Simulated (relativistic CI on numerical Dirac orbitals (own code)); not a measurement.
**What each ingredient does to the levels of Rf46+**

Base calculation: Dirac-Coulomb-Breit CI, orbitals from a KLI potential per configuration, model QED, unscaled Slater integrals.

Configurations in the expansion (outside the closed core [Ar] 3d10): 4s²4p⁶4d¹⁰4f¹², 4s²4p⁶4d⁹4f¹³, 4s²4p⁶4d¹⁰4f¹¹5s, 4s²4p⁶4d⁸4f¹⁴, 4s²4p⁶4d¹⁰4f¹⁰5s², 4s²4p⁶4d¹⁰4f¹¹5p, 4s²4p⁵4d¹⁰4f¹³, 4s²4p⁶4d¹⁰4f¹⁰5s5p, 4s²4p⁶4d¹⁰4f¹¹5d, 4s²4p⁶4d⁹4f¹²5s, 4s²4p⁶4d¹⁰4f¹⁰5p², 4s²4p⁶4d¹⁰4f¹⁰5s5d, 4s²4p⁶4d⁹4f¹¹5s², 4s²4p⁴4d¹⁰4f¹⁴, 4s4p⁶4d¹⁰4f¹³, 4s²4p⁶4d⁸4f¹³5s, 4s²4p⁶4d¹⁰4f¹¹5f, 4s²4p⁶4d⁹4f¹²5p, 4s²4p⁵4d⁹4f¹⁴, 4s²4p⁶4d¹⁰4f¹¹6s, 4s²4p⁶4d¹⁰4f¹¹5g, 4s²4p⁶4d¹⁰4f¹¹6p, 4s²4p⁶4d⁸4f¹³5d, 4s²4p⁵4d¹⁰4f¹²5s, 4s²4p⁶4d¹⁰4f¹¹6d, 4p⁶4d¹⁰4f¹⁴, 4s4p⁶4d⁹4f¹⁴, 4s²4p⁶4d¹⁰4f¹¹7s, 4s²4p⁴4d¹⁰4f¹³5s, 4s4p⁶4d¹⁰4f¹²5s, 4s4p⁵4d¹⁰4f¹⁴, 4s4p⁵4d¹⁰4f¹³5s, 4p⁶4d¹⁰4f¹³5s, 4s4p⁶4d¹⁰4f¹²6s, 4p⁶4d¹⁰4f¹³5p. Levels of other configurations are missing.

Variants: (1) valence Slater integrals scaled by 0.9; (2) configuration mixing switched off; (3) non-relativistic limit. Shifts of the energy above 4s²4p⁶4d¹⁰4f¹² ³H6, in eV, for the lowest level and the first level of each name with at least 55 % of one term (blank where a level changes its place among those of its configuration and J or its character, or is not in the variant):

| Level | Base | Δ(1) | Δ(2) | Δ(3) |
| --- | --- | --- | --- | --- |
| 4s²4p⁶4d¹⁰4f¹² ³H6 | 0.000 | 0.000 | 0.000 | 0.000 |
| 4s²4p⁶4d¹⁰4f¹² ³F4 | 1.841 | -0.174 | +0.217 |  |
| 4s²4p⁶4d¹⁰4f¹² ³P0 | 20.676 | -1.821 | +1.001 | -7.448 |
| 4s²4p⁶4d¹⁰4f¹² ³H5 | 24.022 | +0.076 | -0.020 | -24.022 |
| 4s²4p⁶4d¹⁰4f¹² ³F3 | 27.034 | -0.184 | +0.165 | -24.280 |
| 4s²4p⁶4d¹⁰4f¹² ³P2 | 33.440 | -0.785 | +0.361 |  |
| 4s²4p⁶4d¹⁰4f¹² ¹I6 | 35.117 | -1.100 | +0.011 | -22.333 |
| 4s²4p⁶4d¹⁰4f¹² ³P1 | 37.812 | -1.204 | +0.494 | -24.585 |
| 4s²4p⁶4d¹⁰4f¹² ³H4 | 50.094 | -0.019 | +0.050 |  |
| 4s²4p⁶4d¹⁰4f¹² ¹S0 | 71.479 | -2.119 | +1.173 | -41.579 |
| 4s²4p⁶4d¹⁰4f¹¹5s ⁵I°8 | 350.120 | +0.910 | +0.409 | +289.719 |
| 4s²4p⁶4d¹⁰4f¹¹5s ³I°7 | 352.699 | +0.646 | +0.502 |  |
| 4s²4p⁶4d¹⁰4f¹¹5s ³D°3 | 366.150 | -0.506 | +1.277 |  |
| 4s²4p⁶4d¹⁰4f¹¹5s ⁵I°7 | 374.372 | +0.971 | +0.384 |  |
| 4s²4p⁶4d¹⁰4f¹¹5s ³K°8 | 382.214 | +0.097 | +0.428 | +268.819 |
| 4s²4p⁶4d¹⁰4f¹¹5s ³P°0 | 386.671 | -0.117 | +1.383 | +265.757 |
| 4s²4p⁶4d¹⁰4f¹¹5s ³L°9 | 389.785 | -0.661 | +0.350 | +268.091 |
| 4s²4p⁶4d¹⁰4f¹¹5s ⁵D°4 | 389.948 | -0.403 | +1.087 |  |

At this charge energies of transitions that change n are usually good to better than 1 %, and those within a shell (Δn = 0) to a few per cent.

Ionisation energy from the two ground configurations alone: base 2413.96 eV; valence Slater integrals scaled by 0.9 2414.63 eV.

LS names give the leading component of a level, which can be under half, so a name can repeat, a term be missing and a line seem to break the LS rules.

Cost: 4 timed runs behind this needed 14 to 20 s of wall time each, on one thread (processor not recorded).
